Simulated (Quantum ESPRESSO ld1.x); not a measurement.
All-electron atom: Md51+ in [Kr] 4d10 5s2 5p2 (not the ground configuration). All-electron calculation, scalar-relativistic Kohn-Sham, LDA (Slater exchange, Perdew-Wang correlation), spin-polarised, spherical densities, point nucleus; open shells are filled with parallel spins first. Program: ld1.x of Quantum ESPRESSO 7.5.

Unscreened Slater integrals over Kohn-Sham orbitals (cm^-1). They are taken over the spin-up orbitals. Empty in this configuration: 4f.

F0(5p,5p): 397780
F2(5p,5p): 210200
F0(5p,5s): 410790
G1(5p,5s): 269240
F0(5p,4d): 477180
F2(5p,4d): 173320
G1(5p,4d): 48387
G3(5p,4d): 50040
F0(5p,4p): 477480
F2(5p,4p): 173430
G0(5p,4p): 38224
G2(5p,4p): 49245
F0(5p,4f): 484730
F2(5p,4f): 164640
G2(5p,4f): 44903
G4(5p,4f): 44315
F0(5s,5s): 426120
F0(5s,4d): 502410
G2(5s,4d): 61247
F0(5s,4p): 502670
G1(5s,4p): 53712
F0(5s,4f): 511020
G3(5s,4f): 53339
F0(4d,4d): 702850
F2(4d,4d): 356580
F4(4d,4d): 242810
F0(4d,4p): 702330
F2(4d,4p): 357840
G1(4d,4p): 445330
G3(4d,4p): 285060
F0(4d,4f): 726860
F2(4d,4f): 360320
F4(4d,4f): 233420
G1(4d,4f): 355330
G3(4d,4f): 249710
G5(4d,4f): 184880
F0(4p,4p): 703950
F2(4p,4p): 364470
F0(4p,4f): 727250
F2(4p,4f): 365030
G2(4p,4f): 280690
G4(4p,4f): 208480
F0(4f,4f): 771160
F2(4f,4f): 416480
F4(4f,4f): 273960
F6(4f,4f): 201180

Derived for the open shells (J is the average intra-shell exchange parameter used in DFT+U). 5p: J = F2/5 = 42040 cm^-1.

Timing: the calculation behind this needed 0.83 s of wall time on one thread (processor not recorded).
